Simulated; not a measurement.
Gas-phase electronic energies from the program, PBE0-D4/def2-TZVP geometries. CCSD(T)/CBS adds triple-zeta CCSD(T) − MP2 to the extrapolated MP2 energy (def2 sets, frozen cores). This one scheme is used for every species. Each species was taken in one conformer, which may not be the lowest.

`[CH3][Al]([Cl])[Cl]` + PH₃ → `[CH3][Al-]([PH3+])([Cl])[Cl]`  (adduct formation)

```json
{"species": "`[CH3][Al]([Cl])[Cl]`", "CCSD(T)/CBS(def2) energy (Eh)": "-1201.58697"}
{"species": "PH₃", "CCSD(T)/CBS(def2) energy (Eh)": "-342.72256"}
{"species": "`[CH3][Al-]([PH3+])([Cl])[Cl]`", "CCSD(T)/CBS(def2) energy (Eh)": "-1544.33533"}
```

(1) Work out ΔE.

Largest T1 diagnostic among the species: 0.013.

## Answers

(1) ΔE = (-1544.33533) − (-1201.58697) − (-342.72256) = -0.02580 Eh = -0.70 eV.

From PBE to PBE0 (25 % exact exchange), in def2-TZVPP and without D4, ΔE moves by −0.06 eV. At CCSD(T), def2-SVP lies +0.10 eV from the extrapolated value and def2-TZVPP +0.06 eV. The D4 term adds −0.21 eV with B3LYP and −0.12 eV with PBE0; it sums over pairs of atoms, weighted by their polarisabilities, and B3LYP, whose exchange is more repulsive, gets the larger term.

B3LYP here is the variant with VWN-RPA as its local correlation; programs differ in this.

Wall times of runs on species here (4 to 11 atoms): CCSD(T)/def2-SVP single point (3 runs), 0.2 to 4.9 s each; PBE0-D4/def2-TZVP vibrational analysis (3 runs), 8.5 s to 3.2 min each. They ran on 2 to 4 threads of Arm Neoverse V2 (where recorded). Some hosts were shared, so the times are rough. The program was a development build.
